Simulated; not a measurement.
Pa3+, 88 electrons, occupied as [Rn] 5f2. Method: Dirac Kohn-Sham, Slater X-alpha with alpha = 0.799, spin-unpolarised, spherical densities, point nucleus; open shells are shared between the two j in proportion to 2j + 1; computed with a radial shooting solver on a logarithmic mesh with Libxc functionals.

Unscreened Slater integrals over Kohn-Sham orbitals (hartree). Large and small components are both included.

F0(5f7/2,5f7/2): 0.62387
F2(5f7/2,5f7/2): 0.30782
F4(5f7/2,5f7/2): 0.19917
F6(5f7/2,5f7/2): 0.14543
F0(5f7/2,5f5/2): 0.63079
F2(5f7/2,5f5/2): 0.31130
F4(5f7/2,5f5/2): 0.20148
G2(5f7/2,5f5/2): 0.31101
G4(5f7/2,5f5/2): 0.20133
G6(5f7/2,5f5/2): 0.14705
F0(5f7/2,6p3/2): 0.52925
F2(5f7/2,6p3/2): 0.24593
G2(5f7/2,6p3/2): 0.17623
G4(5f7/2,6p3/2): 0.12848
F0(5f7/2,6p1/2): 0.57218
G4(5f7/2,6p1/2): 0.15777
F0(5f5/2,5f5/2): 0.63794
F2(5f5/2,5f5/2): 0.31507
F4(5f5/2,5f5/2): 0.20403
F0(5f5/2,6p3/2): 0.53295
F2(5f5/2,6p3/2): 0.24491
G2(5f5/2,6p3/2): 0.17173
G4(5f5/2,6p3/2): 0.12577
F0(5f5/2,6p1/2): 0.57697
G2(5f5/2,6p1/2): 0.21741
F0(6p3/2,6p3/2): 0.48227
F2(6p3/2,6p3/2): 0.26508
F0(6p3/2,6p1/2): 0.50884
G2(6p3/2,6p1/2): 0.26495
F0(6p1/2,6p1/2): 0.54281

The run behind this took 0.23 s of wall time on one thread (processor not recorded).
